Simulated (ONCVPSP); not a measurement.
**nobelium (No), ONCV: configuration errors across variants**

* Element: nobelium
* Generator: ONCVPSP 4.0.1
* Type: optimised norm-conserving Vanderbilt (ONCV)
* Functional: PBEsol
* Relativity: fully relativistic
* Frozen core: [Xe] 4f14 5d10
* Valence charge: 24
* Reference configuration: 5f14 6s2 6p6 7s1 (charge +1)
* Partial waves: 6s+7s: rc 2.30 bohr, ncon 3, nbas 8, qcut 6.3 1/bohr, 2 projectors; 6p: rc 2.35 bohr, ncon 4, nbas 9, qcut 5.2 1/bohr, 2 projectors, debl 3.4 Ha; d scattering state at 0.22 Ha: rc 1.95 bohr, ncon 4, nbas 7, qcut 4.9 1/bohr, 2 projectors, debl 2.4 Ha; 5f: rc 0.85 bohr, ncon 4, nbas 8, qcut 12.9 1/bohr, 1 projector
* Local potential: polynomial inside 0.60 bohr (lpopt 4, dvloc0 0 Ha)
* Core correction: polynomial model core, fcfact 0.65

Open shells are filled in proportion to 2j + 1.

In the d channel the program set the typed energies aside and used 0.050, 2.450 Ha (j = l + 1/2; the other j can differ).

All-electron excitation energies from the reference (eV): (1) 5f14 6s2 6p6 7s2 -6.933; (2) 5f14 6s2 6p6 7s0 12.869; (3) 5f13 6s2 6p6 7s0 41.219; (4) 5f14 6s2 6p5 7s2 26.077.

3 further variants failed, have other tests or another functional or relativity, and are left out.

A true bound ghost makes a file unfit for plane-wave use even where its test errors are small: the radial tests pick states by their node count and pass the ghost by.

Errors AE − PS in meV (a dash: test not solved or not reliable):

| change | (1) | (2) | (3) | (4) | bound ghosts | GHOST(+) flags above zero |
| --- | --- | --- | --- | --- | --- | --- |
| base | -0.4 | +0.1 | +31 | -31 | s, p3/2, d5/2, p1/2, d3/2 | s, p3/2 |
| s: qcut 6.6; p: qcut 5.5; d: qcut 5.2; f: qcut 13.6 | -0.4 | +0.1 | +29 | -30 | s, p3/2, d5/2, p1/2, d3/2 | s, p3/2 |
| core correction polynomial model core, fcfact 1 | -0.4 | +0.1 | +31 | -31 | s, p3/2, d5/2, p1/2, d3/2 | s, p3/2 |
| f: rc 1.18 | -0.4 | 0.0 | +21 | -29 | s, p3/2, d5/2, p1/2, d3/2 | s, p3/2 |

Give the same row for: f: rc 1.28.

-0.4, 0.0, +22, -27; bound ghosts: s, p3/2, d5/2, p1/2, d3/2; GHOST(+) flags above zero: s, p3/2.

Run times: 5 timed runs behind this needed 12 to 16 s of wall time each (median 14 s), on one thread (processor not recorded).
